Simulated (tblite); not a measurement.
C₃H₄BrCl₂ (doublet state).
Atom-mapped SMILES: `[Cl:1][C:2]([Cl:3])[CH2:4][CH2:5][Br:6]` (hydrogens: H7, H8 on C4; H9, H10 on C5)

Computed with GFN2-xTB (tblite), gas phase: L-BFGS steps from a force-field or distance-geometry start until the largest atomic force falls under 0.01 eV/Å.

Step 18: E = -587.4193 eV
```
atom  x, y, z in Å  |  force x, y, z in eV/Å
Cl1    -2.3817   -1.0076   -0.2607    0.042   0.071   0.004
C2     -1.3952    0.2337    0.3866    0.008  -0.013  -0.092
Cl3    -1.8406    1.8364   -0.0149    0.007  -0.061  -0.015
C4      0.0365   -0.0612    0.6481   -0.091   0.018   0.054
C5      0.8843   -0.1150   -0.6316   -0.089   0.012   0.033
Br6     2.7257   -0.5081   -0.1524    0.108  -0.020  -0.046
H7      0.1017   -1.0243    1.1630    0.040   0.033  -0.029
H8      0.4328    0.7169    1.3066    0.029  -0.035  -0.019
H9      0.8904    0.8371   -1.1604   -0.026   0.033   0.061
H10     0.5548   -0.9032   -1.3069   -0.028  -0.037   0.048
```

Step 19: E = -587.4209 eV
```
atom  x, y, z in Å  |  force x, y, z in eV/Å
Cl1    -2.3745   -1.0092   -0.2679    0.034   0.072   0.003
C2     -1.3937    0.2329    0.3856   -0.014   0.013  -0.074
Cl3    -1.8329    1.8366   -0.0221   -0.001  -0.074  -0.013
C4      0.0355   -0.0608    0.6537   -0.017   0.001  -0.021
C5      0.8820   -0.1154   -0.6280   -0.119   0.023   0.030
Br6     2.7261   -0.5078   -0.1565    0.079  -0.014  -0.057
H7      0.1047   -1.0247    1.1634    0.021   0.005   0.018
H8      0.4358    0.7169    1.3088    0.012  -0.021   0.010
H9      0.8802    0.8365   -1.1562    0.009   0.056   0.054
H10     0.5457   -0.9002   -1.3035   -0.005  -0.062   0.051
```

**Question.** Estimate the geometry and energy of step 20. (The exact step hangs on the optimiser's Hessian estimate; all steps are aligned on step 19, rigid shifts and turns removed.)

**Answer.** E = -587.4223 eV, largest force 0.094 eV/Å
```
atom  x, y, z in Å  |  force x, y, z in eV/Å
Cl1    -2.3670   -1.0084   -0.2768    0.016   0.049   0.001
C2     -1.3935    0.2321    0.3879   -0.021   0.033  -0.066
Cl3    -1.8258    1.8349   -0.0314   -0.008  -0.058  -0.008
C4      0.0343   -0.0606    0.6593    0.053  -0.015  -0.063
C5      0.8773   -0.1151   -0.6246   -0.089   0.023   0.019
Br6     2.7274   -0.5076   -0.1622    0.023  -0.003  -0.068
H7      0.1085   -1.0251    1.1646   -0.002  -0.019   0.055
H8      0.4395    0.7161    1.3112   -0.007  -0.005   0.034
H9      0.8710    0.8373   -1.1513    0.027   0.062   0.045
H10     0.5372   -0.8989   -1.2993    0.008  -0.067   0.051
```

The energy changes by -0.0014 eV. The first-order estimate −F·Δx gives -0.0019 eV and the mean of the old and new forces, exact on a quadratic surface, -0.0014 eV. The step makes an angle of 71° with the force vector and moves no atom by more than 0.012 Å.

The cost below is that of the whole relaxation. The run took 0.2 s of wall time on one thread of an Arm Neoverse V1, no GPU, on a shared host.
